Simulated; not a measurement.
The same ligand exchange along the group Mg, Zn, Cd.

Calculated with an electronic-structure code (gas phase, PBE0-D4/def2-TZVP geometries, no zero-point term in ΔE). CCSD(T)/CBS is the MP2 limit (def2-TZVPP, def2-QZVPP) plus CCSD(T) − MP2 in def2-TZVPP, frozen cores. This one scheme is used for every species. Functionals use def2-TZVPP. Elements past krypton have def2 core potentials. For Cd, Mg outer-core shells are correlated without core-valence functions, which leaves a few kJ/mol of doubt a bond. Scalar relativity is left out up to krypton. Each species was taken in one conformer, which may not be the lowest.

```
                                                reaction  PBE0-D4 (kJ/mol)  RPA@PBE/def2-TZVPP (kJ/mol)  CCSD(T)/def2-SVP (kJ/mol)  CCSD(T)/CBS(def2) (kJ/mol)
`[OH][Mg][O][SiH3]` + CH₃OH → `C[O][Mg][OH]` + `O[SiH3]`                38                           41                         39                          42
`[OH][Zn][O][SiH3]` + CH₃OH → `C[O][Zn][OH]` + `O[SiH3]`                30                           33                         40                          33
`[OH][Cd][O][SiH3]` + CH₃OH → `C[O][Cd][OH]` + `O[SiH3]`                29                           32                         36                          32
```

Largest T1 diagnostic: 0.017, for `C[O][Zn][OH]`.

Wall-clock times of runs on species here (6 to 8 atoms): PBE0-D4/def2-TZVPP single point (8 runs), 1 to 2.4 s each; PBE0-D4/def2-TZVP vibrational analysis (8 runs), 22 to 90 s each. They ran on 2 to 4 threads of various AMD EPYC and Arm Neoverse processors (where recorded). Some hosts were shared with other jobs. The program was a development build.
